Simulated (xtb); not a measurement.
HCl₄Si₂, charge +1, singlet, at a GFN2-xTB geometry (a state made from the parent by changing its charge). Base run: GFN2-xTB (xtb).

Here is a job for xtb.
```
$ xtb mol.xyz --gfn 2 --chrg 1 --json

# file mol.xyz
7

Cl     1.90058336    -1.96485343    -0.55721333
Si     1.06146558    -0.22732936    -0.20031805
Cl     2.28984178     1.20640852     0.33048083
Si    -1.33409004     0.01849011    -0.38242684
Cl    -2.13906946    -1.00200039     1.12123920
Cl    -1.73071141     1.96538221    -0.31527312
H     -1.63421017    -0.56017836    -1.68854230
```

Each row names what was changed in the base input (with any setting that the change needs).

```tsv
change	ΔE vs base (kcal/mol)	HOMO-LUMO gap (eV)	G_solv (kcal/mol)	SCF cycles
base	0.000	2.84	-	16
acc = 30	0.000	2.84	-	12
alpb = dmf	-44.90	2.90	-45.42	18
etemp = 3000	-0.123	2.85	-	17
acc = 1000	0.001	2.84	-	10
gbsa = thf	-49.66	2.94	-51.23	19
etemp = 1000	0.000	2.84	-	16
```

ALPB and GBSA are two models with their own fitted parameters for each solvent, which aren't always the measured dielectric constant.
